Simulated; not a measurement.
Reactions of C2H2S, SMILES `C#CS`.

Gas-phase electronic energies from the program, PBE0-D4/def2-TZVP geometries. CCSD(T)/CBS adds triple-zeta CCSD(T) − MP2 to the extrapolated MP2 energy (def2 sets, frozen cores). Small cases extrapolate CCSD(T) itself. DFT in def2-TZVPP. Open shells (•) are unrestricted, without spin–orbit coupling. Spin–orbit coupling would lower the free atoms: a little for C, S. Each species was taken in one conformer, which may not be the lowest.

```json
{"reaction": "`C#CS` → `C=C=S`", "r2SCAN-D4 (eV)": "-0.91", "PBE-D4 (eV)": "-0.90", "ωB97M-V (eV)": "-0.72", "CCSD(T)/CBS(def2) (eV)": "-0.65"}
{"reaction": "`C#CS` → 2 C• + 2 H• + S•", "r2SCAN-D4 (eV)": "20.18", "PBE-D4 (eV)": "20.91", "ωB97M-V (eV)": "20.20", "CCSD(T)/CBS(def2) (eV)": "20.05"}
{"reaction": "`C#CS` + `O[SiH3]` → `C#CO[SiH3]` + H₂S", "r2SCAN-D4 (eV)": "0.50", "PBE-D4 (eV)": "0.48", "ωB97M-V (eV)": "0.47", "CCSD(T)/CBS(def2) (eV)": "0.54"}
{"reaction": "`C#CS` + `BS` → `BSC#C` + H₂S", "r2SCAN-D4 (eV)": "0.25", "PBE-D4 (eV)": "0.20", "ωB97M-V (eV)": "0.37", "CCSD(T)/CBS(def2) (eV)": "0.38"}
```

Largest T1 diagnostic: 0.017, for `C=C=S`.

Extrapolated directly: `C#CS` → `C=C=S`; `C#CS` → 2 C• + 2 H• + S•.

Wall times of runs on species here (3 to 8 atoms): PBE0-D4/def2-TZVPP single point (7 runs), 0.25 to 2.7 s each; PBE0-D4/def2-TZVP vibrational analysis (7 runs), 2.9 s to 1.7 min each. They ran on 2 to 4 threads of various AMD EPYC, Arm Neoverse and Intel Xeon processors (where recorded). Some hosts were shared, and the program was a development build.
